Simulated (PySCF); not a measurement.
Ca (SMILES [Ca+]), charge +1, doublet. Base run: PySCF with SVWN5/6-31G*.

Here is a job for PySCF.
```python
from pyscf import gto, scf, dft

mol = gto.Mole()
mol.atom = '''
    Ca    0.00000000    0.00000000    0.00000000
'''
mol.basis = '6-31g*'
mol.charge = 1
mol.spin = 1
mol.verbose = 4
mol.build()

mf = dft.UKS(mol)
mf.xc = 'lda,vwn'
mf.kernel()
```

The base run was repeated with changes; each row names its change, and settings that it needs were set with it.

| change | ΔE vs base (eV) | <S^2> | SCF cycles | outcome |
|---|---|---|---|---|
| base | 0.00 | 0.750 | 5 | converged |
| charge = 1; multiplicity = 6 | 71.55 | 8.750 | 22 | converged |
| charge = 2; multiplicity = 1 | 12.05 | 0.000 | 5 | converged |
| charge = 1; multiplicity = 4 | - | - | 50 | not converged |
| charge = 2; multiplicity = 3; reference = restricted open-shell | - | - | 50 | not converged |
| charge = 3; multiplicity = 2 | - | - | 50 | not converged |
| charge = 2; multiplicity = 3 | - | - | 50 | not converged |
| charge = 1; multiplicity = 6; reference = restricted open-shell | - | - | 50 | not converged |
| charge = 0; multiplicity = 1 | -6.25 | 0.000 | 5 | converged |
| reference = restricted open-shell | 0.00 | 0.750 | 5 | converged |

Open shells are given as the SCF converged; they aren't shown to be the lowest states, and a large step between rows can be another state.

All states are at the same geometry, so the differences are vertical. Another spin state of an ion may lie lower. Anions depend strongly on diffuse functions, and one that lies above the neutral species isn't bound at this level. A row whose <S^2> is well above S(S+1) is a mixture of spin states.
